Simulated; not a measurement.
Species: the actinium ion Ac72+. Configuration: [Ne] 3s2 3p5.

All-electron calculation, scalar-relativistic Kohn-Sham, LB94 model potential, spin-polarised, spherical densities, finite nucleus; open shells are filled with parallel spins first (spin-orbit coupling, left out, can overturn this in heavy ions); Fermi nuclear charge, rms radius 5.6697 fm. Program: a radial shooting solver on a logarithmic mesh with Libxc functionals.

Energy parts (hartree):
part                   energy
kinetic            23343.9250
electron-nucleus  -44229.5773
Hartree             1744.8306
(The LB94 potential has no energy functional, so no total or exchange-correlation energy is given.)

Orbitals (lengths in bohr, moments of r in powers of bohr):
| orbital | occ. | eigenvalue (hartree) | <1/r> |
|---|---|---|---|
| 1s up | 1 | -4174.375 | 115.8 |
| 1s down | 1 | -4174.366 | 115.8 |
| 2s up | 1 | -953.2516 | 27.51 |
| 2s down | 1 | -953.1774 | 27.50 |
| 2p up | 3 | -837.8023 | 23.38 |
| 2p down | 3 | -837.6786 | 23.38 |
| 3s up | 1 | -377.5069 | 10.85 |
| 3s down | 1 | -377.2267 | 10.85 |
| 3p up | 3 | -344.3068 | 9.684 |
| 3p down | 2 | -344.0363 | 9.690 |
| 3d up | 0 | -320.1133 | 9.050 |
| 3d down | 0 | -319.9785 | 9.056 |
| 4s up | 0 | -200.0126 | 5.689 |
| 4s down | 0 | -199.8618 | 5.686 |

The highest occupied level is 3p down at -9361.7 eV. For comparison, the ionisation energy in NIST's Atomic Spectra Database is 9120 eV (theoretical). In exact Kohn-Sham theory the highest level is minus the ionisation energy, but local and semilocal functionals leave it too shallow, through self-interaction and a potential that decays too fast; potentials with the right tail come closer. The electron density at the nucleus is 5.298e+06 e/bohr^3 (large components only). The density falls to 0.001 e/bohr^3 at r = 0.47 bohr. Spin moment in Bohr magnetons: 1. The spin density at the nucleus is -48.2 e/bohr^3 (1s -102.6, 2s 179.1, 3s -124.8).

Cost: the run behind this needed 0.14 s of wall time on one thread (processor not recorded).
